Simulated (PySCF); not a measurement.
**Substituent chemical shifts**

Parent skeleton `[F:1][CH:2]1[CH2:3][SiH2:4][CH:5]([SiH3:6])[CH2:7]1`; one hydrogen on atom 4 is replaced by X. Hydrogens on one atom are averaged.

Computed data (PySCF 2.14): shielding tensors at PBE0/pcSseg-1 (GIAO), coordinates at the GFN2-xTB level. Equivalent nuclei averaged, one conformer, non-relativistic Hamiltonian, no solvent model.

Scale: 19F (170.95 ppm) against CFCl3; TMS for 13C (186.93 ppm) and 29Si (349.16 ppm) and 1H (31.72 ppm) (reference shieldings calculated alike).

Parent (X = H): F1 -193.8, C2 100.2, C3 18.3, Si4 -32.3, C5 -1.5, Si6 -66.0, C7 41.1, H(C2) 4.99, H(C3) 1.42 ppm. Effects are Δδ = δ(X) − δ(H), positive for deshielding.

**Question.** Give Δδ (ppm) for X = PH2, OH, N=CH2, SH, CH3, C2H5, NHSiH3, SSiH3, OCHO.

**Answer.** 
```tsv
X	SMILES	F1	C2	C3	Si4	C5	Si6	C7	H(C2)	H(C3)
PH2	F[C@@H]1C[C@@H]([SiH3])[Si@H](P)C1	-2.5	-1.5	+3.7	+31.9	+9.8	-2.7	+1.7	+0.52	-0.29
OH	O[Si@@H]1C[C@H](F)C[C@@H]1[SiH3]	+4.0	-1.5	+7.5	+46.8	+7.6	-0.3	+0.1	+0.44	-0.51
N=CH2	C=N[Si@@H]1C[C@@H](F)C[C@H]1[SiH3]	+0.8	-0.6	+6.8	+27.6	+6.3	-3.1	-0.2	+0.36	+0.00
SH	F[C@@H]1C[C@@H]([SiH3])[Si@H](S)C1	-4.6	-2.0	+8.3	+48.3	+10.2	-3.0	+0.9	+0.48	-0.33
CH3	C[Si@@H]1C[C@@H](F)C[C@H]1[SiH3]	+0.4	-0.4	+3.0	+28.5	+5.2	-1.7	+0.2	-0.01	-0.10
C2H5	CC[Si@@H]1C[C@@H](F)C[C@@H]1[SiH3]	-4.2	-1.6	+4.4	+37.8	+1.2	-4.5	+1.2	+0.47	-0.45
NHSiH3	F[C@@H]1C[C@H]([SiH3])[Si@@H](N[SiH3])C1	+7.0	-0.7	+7.3	+41.2	+5.1	+3.5	+0.4	+0.47	-0.35
SSiH3	F[C@@H]1C[C@H]([SiH3])[Si@@H](S[SiH3])C1	+5.8	-0.9	+7.6	+52.2	+7.4	+3.6	-0.3	+0.49	-0.05
OCHO	O=CO[Si@@H]1C[C@@H](F)C[C@@H]1[SiH3]	-2.8	-2.4	+4.4	+56.3	+5.3	-2.6	+0.1	+0.50	-0.22
```

**Question.** Which position responds most, and to which substituents?

**Answer.** Si4: from +27.6 ppm with N=CH2 to +56.3 ppm with OCHO.

Unscaled 19F shifts against computed CFCl3 carry errors that often reach 10 to 50 ppm.

Time and hardware: 10 timed runs behind this (PBE0/pcSseg-1 NMR shielding; inputs of 18 to 24 atoms) took 43 s to 2.2 min of wall time each (median 61 s), on one thread of Arm Neoverse N1 or Arm Neoverse V1. The hosts were shared with other jobs, which can slow a run.
